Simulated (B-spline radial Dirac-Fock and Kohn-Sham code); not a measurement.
**The V-like isoelectronic sequence (23 electrons), Z = 81 to 92**

The computed values come from a radial atomic solver: ΔSCF Dirac-Fock with Breit, self-energy and vacuum polarisation, finite nucleus, configuration average. Binding energies in eV, tabulated ground configurations ([Ar] 3d5 throughout). No correlation.

| ion | 1s | 2p1/2 | 3s | 3p3/2 | outermost level | NIST ionisation energy |
| --- | --- | --- | --- | --- | --- | --- |
| Tl⁵⁸⁺ | 89555.2 | 18641.7 | 7219.9 | 6443.2 | 6019.4 (3d) | 5969 ± 6 |
| Pb⁵⁹⁺ | ? | ? | ? | ? | ? | ? |
| Bi⁶⁰⁺ | 94776.9 | 19874.1 | 7711.3 | 6857.6 | 6413.8 (3d) | 6358 ± 10 |
| Po⁶¹⁺ | 97463.1 | 20510.9 | 7964.8 | 7069.9 | 6615.7 (3d) | 6557 ± 12 |
| At⁶²⁺ | 100202.8 | 21162.0 | 8223.7 | 7285.5 | 6820.9 (3d) | 6759 ± 15 |
| Rn⁶³⁺ | 102990.7 | 21827.6 | 8487.8 | 7504.6 | 7029.3 (3d) | 6964 ± 19 |
| Fr⁶⁴⁺ | 105836.4 | 22508.0 | 8757.7 | 7727.2 | 7240.8 (3d) | 7172 ± 24 |
| Ra⁶⁵⁺ | 108736.6 | 23203.7 | 9033.1 | 7953.1 | 7455.6 (3d) | 7380 ± 30 |
| Ac⁶⁶⁺ | 111695.7 | 23915.1 | 9314.4 | 8182.6 | 7673.6 (3d) | 7600 ± 40 |
| Th⁶⁷⁺ | 114706.2 | 24642.4 | 9601.3 | 8415.5 | 7894.8 (3d) | 7810 ± 40 |
| Pa⁶⁸⁺ | 117783.4 | 25386.3 | 9894.6 | 8651.8 | 8119.2 (3d) | 8040 ± 50 |
| U⁶⁹⁺ | 120909.9 | 26147.0 | 10193.5 | 8891.7 | 8346.9 (3d) | 8260 ± 50 |

Problem. Fill in the row of Pb⁵⁹⁺.

Solution. 1s 92141.0, 2p1/2 19251.1, 3s 7463.1, 3p3/2 6648.7, outermost 6215.0 (3d), NIST 6162 ± 7 eV.

NIST's values are for the lowest levels; a dash marks a value that is missing or belongs to another shell. Their kind here: theoretical. Where a p, d or f shell is open in either ion the computed value averages over both j values and all terms, while the table refers to the lowest levels; that difference holds spin-orbit splitting (largest in heavy or highly charged ions), term energies where several electrons share open shells, and correlation, and it can reach 10 % or more.
